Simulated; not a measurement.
Reaction (redistribution): `N[B]([GeH3])CF` + `C=[CH][AlH][F]` → `[F][AlH][GeH3]` + `C=CB(N)CF`

Calculated with an electronic-structure code (gas phase, PBE0-D4/def2-TZVP geometries, no zero-point term in ΔE). CCSD(T)/CBS is the MP2 limit (def2-TZVPP, def2-QZVPP) plus CCSD(T) − MP2 in def2-TZVPP, frozen cores. DFT in def2-TZVPP. B3LYP here is the variant with VWN-RPA as its local correlation; programs differ in this. For Ge outer-core shells are correlated without core-valence functions, which leaves a few kJ/mol of doubt a bond. Scalar relativity is left out up to krypton. Each species was taken in one conformer, which may not be the lowest.

`N[B]([GeH3])CF`:

```xyz
12

N    -0.539    1.606    0.112
B     0.037    0.344    0.050
Ge   -1.145   -1.303   -0.361
C     1.589    0.187    0.295
F     2.012   -1.136    0.197
H    -0.023    2.451    0.307
H    -1.520    1.768   -0.035
H    -2.618   -0.873   -0.556
H    -0.710   -2.026   -1.648
H    -1.121   -2.337    0.778
H     2.168    0.771   -0.432
H     1.872    0.547    1.293
```

`C=[CH][AlH][F]`:

Cartesian coordinates in Å:
```
C -0.705 1.082 0.499
C 0.183 0.584 -0.365
Al 0.563 -1.302 -0.279
F 1.647 -1.986 -1.320
H -1.205 0.455 1.235
H -0.982 2.135 0.524
H 0.641 1.275 -1.071
H -0.141 -2.242 0.775
```

`[F][AlH][GeH3]`:

Cartesian coordinates in Å:
```
F 0.501 2.514 -0.422
Al 0.609 1.162 0.520
Ge -0.430 -0.897 -0.361
H 1.356 1.332 1.904
H -1.883 -1.026 0.138
H -0.469 -0.928 -1.898
H 0.317 -2.157 0.118
```

`C=CB(N)CF`:

Z-matrix (Å, degrees):
```
C
F 1 1.392
B 1 1.586 2 112.7
H 1 1.098 2 107.2 3 122.2
H 1 1.098 2 107.4 3 -123.5
C 3 1.558 1 120.9 2 6.5
N 3 1.396 1 118.2 2 -174.0
C 6 1.332 3 124.0 1 -150.5
H 6 1.088 3 118.3 1 25.5
H 7 1.006 3 122.4 1 -174.9
H 7 1.006 3 124.0 1 3.4
H 8 1.086 6 122.5 3 177.7
H 8 1.088 6 121.8 3 -0.7
```

```tsv
level	ΔE (kJ/mol)	difference from CCSD(T)/CBS
r2SCAN-D4	-31.4	-3.7
PBE0-D4	-33.5	-5.8
B3LYP-D4	-30.8	-3.1
ωB97X-V	-28.5	-0.8
ωB97M-V	-27.2	0.5
PBE	-33.9	-6.2
r2SCAN	-31.4	-3.7
PBE0	-34.0	-6.3
HF/def2-TZVPP	-32.8	-5.1
MP2/def2-TZVPP	-24.2	3.5
SCS-MP2/def2-TZVPP	-24.9	2.8
CCSD(T)/def2-TZVPP	-27.0	0.7
MP2/def2-QZVPP	-25.0	2.7
SCS-MP2/def2-QZVPP	-25.6	2.1
MP2/CBS(def2)	-25.0	2.7
CCSD/CBS(def2)	-28.7	-1.0
CCSD(T)/CBS	-27.7	0
```

Largest T1 diagnostic among the species: 0.013.

In def2-TZVPP, CCSD(T) changes the Hartree–Fock value by +5.8 kJ/mol (the triples alone add +1.0 kJ/mol) and MP2 changes it by +8.5 kJ/mol.

CCSD(T)/CBS has its own doubt, a few kJ/mol and more with outer-core shells, so smaller differences from it don't rank the levels.

Wall-clock times of runs on species here (7 to 13 atoms): PBE0-D4/def2-TZVPP single point (4 runs), 1.5 to 4.1 s each on 2 to 4 threads; r2SCAN-D4/def2-TZVPP single point (4 runs), 2.5 to 6.5 s each on 2 to 4 threads; wB97X-V/def2-TZVPP single point (4 runs), 4.1 to 11 s each on 2 to 4 threads; wB97M-V/def2-TZVPP single point (4 runs), 5 to 16 s each on 2 to 4 threads; PBE0-D4/def2-TZVP relaxation (4 runs), 11 to 75 s each on 2 to 4 threads; CCSD(T)/def2-TZVPP single point (4 runs), 3 s to 7.4 min each on 2 to 4 threads, plus one NVIDIA H100 GPU for one of the runs. They ran on AMD EPYC 7R13 or Arm Neoverse V1 (where recorded). Some hosts and some GPUs were shared with other jobs. The program was a development build.
